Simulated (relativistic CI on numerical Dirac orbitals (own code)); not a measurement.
Line list: Forbidden lines, Ts49+

Method of calculation: Dirac-Coulomb-Breit CI, orbitals from a KLI potential per configuration, model QED (radiative potential, 1s self-energy scaled to tabulated hydrogen-like ionisation energies up to Z = 110 and extrapolated), unscaled Slater integrals (own radial code, finite nucleus).

Configurations in the expansion (outside the closed core [Kr] 4d10 4f14): 5s2 5p6, 5s2 5p5 5d, 5s2 5p5 5f, 5s 5p6 5d, 5s2 5p5 5g, 5s 5p6 5f, 5s2 5p5 6s, 5s 5p6 5g, 5p6 5d2, 5p5 5d3, 5p5 5d2 5f, 5p5 5d2 5g, 5p5 5d2 6s. Double excitations out of closed p, d and f shells are left out; levels of such configurations are missing from the list, as are those of other unlisted configurations, and high levels can miss mixing partners.

| λ vac (Å) | Lower | Upper | Type | A (s⁻¹) | gf | Branching (%) |
| --- | --- | --- | --- | --- | --- | --- |
| 16.784 | 5s 5p6 5d 3D_1 [24] | 5p6 5d2 3P_1 [58] | E2 | 5.11e+09 | 6.47e-04 | n/a |
| 16.816 | 5s 5p6 5d 3D_1 [24] | 5p6 5d2 3P_2 [57] | E2 | 3.66e+09 | 7.76e-04 | n/a |
| 16.843 | 5s 5p6 5d 3D_2 [25] | 5p6 5d2 1G_4 [59] | E2 | 5.11e+09 | 1.96e-03 | n/a |
| 16.849 | 5s 5p6 5d 3D_2 [25] | 5p6 5d2 3P_1 [58] | E2 | 6.26e+08 | 7.99e-05 | n/a |
| 16.881 | 5s 5p6 5d 3D_2 [25] | 5p6 5d2 3P_2 [57] | E2 | 1.74e+09 | 3.72e-04 | n/a |
| 16.905 | 5s 5p6 5d 3D_1 [24] | 5p6 5d2 3F_3 [56] | E2 | 2.19e+09 | 6.57e-04 | n/a |
| 16.971 | 5s 5p6 5d 3D_2 [25] | 5p6 5d2 3F_3 [56] | E2 | 3.62e+09 | 1.09e-03 | n/a |
| 18.090 | 5s 5p6 5d 3D_2 [25] | 5p6 5d2 3P_0 [55] | E2 | 7.84e+09 | 3.84e-04 | n/a |
| 18.102 | 5s 5p6 5d 3D_3 [34] | 5p6 5d2 1G_4 [59] | E2 | 1.60e+09 | 7.05e-04 | n/a |
| 18.109 | 5s 5p6 5d 3D_3 [34] | 5p6 5d2 3P_1 [58] | E2 | 3.63e+09 | 5.36e-04 | n/a |
| 18.146 | 5s 5p6 5d 3D_3 [34] | 5p6 5d2 3P_2 [57] | E2 | 3.03e+09 | 7.47e-04 | n/a |
| 18.249 | 5s 5p6 5d 3D_1 [24] | 5p6 5d2 3F_2 [54] | E2 | 2.44e+09 | 6.09e-04 | n/a |
| 18.250 | 5s 5p6 5d 3D_3 [34] | 5p6 5d2 3F_3 [56] | E2 | 2.25e+09 | 7.85e-04 | n/a |
| 18.281 | 5s 5p6 5d 1D_2 [35] | 5p6 5d2 1G_4 [59] | E2 | 2.88e+09 | 1.30e-03 | n/a |
| 18.326 | 5s 5p6 5d 1D_2 [35] | 5p6 5d2 3P_2 [57] | E2 | 1.01e+09 | 2.53e-04 | n/a |
| 18.326 | 5s 5p6 5d 3D_2 [25] | 5p6 5d2 3F_2 [54] | E2 | 5.05e+09 | 1.27e-03 | n/a |
| 18.431 | 5s 5p6 5d 1D_2 [35] | 5p6 5d2 3F_3 [56] | E2 | 1.16e+09 | 4.15e-04 | n/a |
| 30.078 | 5s2 5p5 5d 3P°_0 [2] | 5s2 5p5 6s 3P°_2 [20] | E2 | 7.32e+07 | 4.97e-05 | 5.7 |
| 30.294 | 5s2 5p5 5d 3F°_2 [18] | 5s2 5p5 6s 3P°_0 [40] | E2 | 7.82e+08 | 1.08e-04 | 36.5 |
| 30.511 | 5s2 5p5 5d 3P°_1 [3] | 5s2 5p5 6s 3P°_2 [20] | E2 | 2.04e+08 | 1.42e-04 | 15.9 |
| 30.634 | 5s2 5p5 5d 3F°_3 [4] | 5s2 5p5 6s 3P°_2 [20] | E2 | 2.05e+08 | 1.44e-04 | 16.0 |
| 30.731 | 5s2 5p5 5d 3D°_2 [5] | 5s2 5p5 6s 3P°_2 [20] | E2 | 2.42e+08 | 1.71e-04 | 18.9 |
| 34.411 | 5s2 5p5 5d 3P°_0 [2] | 5s2 5p5 5d 3F°_2 [18] | E2 | 2.82e+07 | 2.50e-05 | 4.5 |
| 34.498 | 5s2 5p5 5d 3F°_4 [6] | 5s2 5p5 5d 3F°_3 [23] | E2 | 6.92e+07 | 8.64e-05 | 10.1 |
| 34.498 | 5s2 5p5 5d 3F°_4 [6] | 5s2 5p5 5d 3F°_3 [23] | M1 | 2.13e+08 | 2.66e-04 | 31.0 |
| 34.646 | 5s2 5p5 5d 3F°_4 [6] | 5s2 5p5 5d 3P°_2 [22] | E2 | 3.54e+08 | 3.18e-04 | 41.4 |
| 34.734 | 5s2 5p5 5d 1D°_2 [7] | 5s2 5p5 5d 3F°_3 [23] | M1 | 2.62e+07 | 3.32e-05 | 3.8 |
| 34.734 | 5s2 5p5 5d 1D°_2 [7] | 5s2 5p5 5d 3F°_3 [23] | E2 | 8.17e+07 | 1.03e-04 | 11.9 |
| 34.884 | 5s2 5p5 5d 1D°_2 [7] | 5s2 5p5 5d 3P°_2 [22] | E2 | 5.54e+07 | 5.05e-05 | 6.5 |
| 34.884 | 5s2 5p5 5d 1D°_2 [7] | 5s2 5p5 5d 3P°_2 [22] | M1 | 1.18e+08 | 1.08e-04 | 13.8 |
| 34.979 | 5s2 5p5 5d 3P°_1 [3] | 5s2 5p5 5d 3F°_2 [18] | E2 | 6.97e+07 | 6.39e-05 | 11.1 |
| 35.023 | 5s2 5p5 6s 1P°_1 [21] | 5s2 5p5 6s 3P°_0 [40] | M1 | 3.26e+08 | 6.00e-05 | 15.2 |
| 35.121 | 5s2 5p5 5d 3F°_4 [6] | 5s2 5p5 6s 3P°_2 [20] | E2 | 2.54e+08 | 2.35e-04 | 19.9 |
| 35.140 | 5s2 5p5 5d 3F°_3 [4] | 5s2 5p5 5d 3F°_2 [18] | E2 | 8.17e+07 | 7.56e-05 | 13.0 |
| 35.140 | 5s2 5p5 5d 3F°_3 [4] | 5s2 5p5 5d 3F°_2 [18] | M1 | 2.26e+08 | 2.10e-04 | 36.0 |
| 35.169 | 5s2 5p5 5d 3P°_2 [22] | 5s2 5p5 6s 3P°_0 [40] | E2 | 8.84e+08 | 1.64e-04 | 41.2 |
| 35.232 | 5s2 5p5 5d 3D°_3 [8] | 5s2 5p5 5d 3F°_3 [23] | E2 | 8.32e+07 | 1.08e-04 | 12.1 |
| 35.232 | 5s2 5p5 5d 3D°_3 [8] | 5s2 5p5 5d 3F°_3 [23] | M1 | 8.98e+07 | 1.17e-04 | 13.1 |
| 35.267 | 5s2 5p5 5d 3D°_2 [5] | 5s2 5p5 5d 3F°_2 [18] | M1 | 8.07e+07 | 7.52e-05 | 12.8 |
| 35.267 | 5s2 5p5 5d 3D°_2 [5] | 5s2 5p5 5d 3F°_2 [18] | E2 | 9.63e+07 | 8.97e-05 | 15.3 |
| 35.365 | 5s2 5p5 5d 1D°_2 [7] | 5s2 5p5 6s 3P°_2 [20] | E2 | 3.59e+07 | 3.37e-05 | 2.8 |
| 35.386 | 5s2 5p5 5d 3D°_3 [8] | 5s2 5p5 5d 3P°_2 [22] | M1 | 9.29e+07 | 8.72e-05 | 10.9 |
| 35.881 | 5s2 5p5 5d 3D°_3 [8] | 5s2 5p5 6s 3P°_2 [20] | E2 | 2.24e+08 | 2.16e-04 | 17.4 |
| 37.168 | 5s2 5p5 5d 1P°_1 [9] | 5s2 5p5 5d 3F°_3 [23] | E2 | 4.25e+07 | 6.16e-05 | 6.2 |
| 37.339 | 5s2 5p5 5d 1P°_1 [9] | 5s2 5p5 5d 3P°_2 [22] | M1 | 8.57e+07 | 8.96e-05 | 10.0 |

Terms are leading LS components. Brackets give the number of a level in order of energy, since labels repeat. The list gives strong lines, with weight on those to low levels, among the lowest 200 of 1252 levels, so that lines to higher ones, which can be the strongest, are missing. Levels whose partners in the same complex of configurations lie outside the list can be far off, and so can their lines. Rates are taken at the computed energies, electric ones in the length gauge.

At this charge energies of transitions that change n are usually good to better than 1 %, and those within a shell (Δn = 0) to a few per cent.

LS names give the leading component of a level, which can be under half, so a name can repeat, a term be missing and a line seem to break the LS rules.

Timing: the run behind this took 2.1 s (wall time) on one thread of Arm Neoverse N1. The host was shared with other jobs, which can slow a run.
